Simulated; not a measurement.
Reactions of GaH₈NSi₂, SMILES `[SiH3][N]([SiH3])[GaH2]`.

Computed with an electronic-structure code on PBE0-D4/def2-TZVP structures; ΔE is electronic, products minus reactants. CCSD(T)/CBS is the MP2 limit (def2-TZVPP, def2-QZVPP) plus CCSD(T) − MP2 in def2-TZVPP, frozen cores. This one scheme is used for every species, atoms too. Functionals use def2-TZVPP. Open shells (•) are unrestricted, without spin–orbit coupling. Spin–orbit coupling would lower the free atoms: a little for Si; clearly for Ga. Bonds to Ga, Se are less sure, by a few kJ/mol each and by 10 to 20 or more in all where they break to atoms, as the def2 sets lack core-valence functions. Scalar relativity is left out up to krypton. Each species was taken in one conformer, which may not be the lowest.

```json
{"reaction": "`[SiH3][N]([SiH3])[GaH2]` + CH₃OH → `C[O][GaH2]` + `[SiH3]N[SiH3]`", "PBE0-D4 (kJ/mol)": "-1", "B97M-V (kJ/mol)": "-11"}
{"reaction": "`[SiH3][N]([SiH3])[GaH2]` + `BN` → `B[NH][GaH2]` + `[SiH3]N[SiH3]`", "PBE0-D4 (kJ/mol)": "25", "B97M-V (kJ/mol)": "22"}
{"reaction": "`[SiH3][N]([SiH3])[GaH2]` + H₂ → `[GaH3]` + `[SiH3]N[SiH3]`", "PBE0-D4 (kJ/mol)": "43", "B97M-V (kJ/mol)": "34"}
{"reaction": "`[SiH3][N]([SiH3])[GaH2]` → `[GaH2]`• + `[SiH3][N][SiH3]`•", "PBE0-D4 (kJ/mol)": "419", "B97M-V (kJ/mol)": "414"}
{"reaction": "`[SiH3][N]([SiH3])[GaH2]` + `C=N` → `C=[N][GaH2]` + `[SiH3]N[SiH3]`", "PBE0-D4 (kJ/mol)": "33", "B97M-V (kJ/mol)": "28"}
{"reaction": "`[SiH3][N]([SiH3])[GaH2]` → Ga• + 8 H• + N• + 2 Si•", "PBE0-D4 (kJ/mol)": "3462", "B97M-V (kJ/mol)": "3541"}
{"reaction": "`[SiH3][N]([SiH3])[GaH2]` + H₂Se → `[GaH2][SeH]` + `[SiH3]N[SiH3]`", "PBE0-D4 (kJ/mol)": "-59", "B97M-V (kJ/mol)": "-54"}
{"reaction": "`[SiH3][N]([SiH3])[GaH2]` + `[SiH3]CS` → `[SiH3]C[S][GaH2]` + `[SiH3]N[SiH3]`", "PBE0-D4 (kJ/mol)": "-42", "B97M-V (kJ/mol)": "-42"}
```

Question: Give the CCSD(T)/CBS values in the same order. (Best estimate.)

Answer: the program gave: 2, 25, 56, 458, 40, 3541, -50, -35 kJ/mol.

Largest T1 diagnostic: 0.018, for `[SiH3][N][SiH3]`•.

Wall times of runs on species here (2 to 12 atoms): PBE0-D4/def2-TZVPP single point (16 runs), 0.05 to 6 s each on 2 to 4 threads; CCSD(T)/def2-TZVPP single point (16 runs), 0.1 s to 2.4 min each on 2 to 4 threads, plus one NVIDIA H100 GPU for 2 of the runs; MP2/def2-QZVPP single point (8 runs), 9 to 31 s each on 2 to 4 threads, plus one NVIDIA H100 GPU for one of the runs; PBE0-D4/def2-TZVP vibrational analysis (14 runs), 0.15 s to 2.8 min each on 2 to 4 threads. They ran on various AMD EPYC, Arm Neoverse and Intel Xeon processors (where recorded). Some hosts and some GPUs were shared with other jobs. The program was a development build.
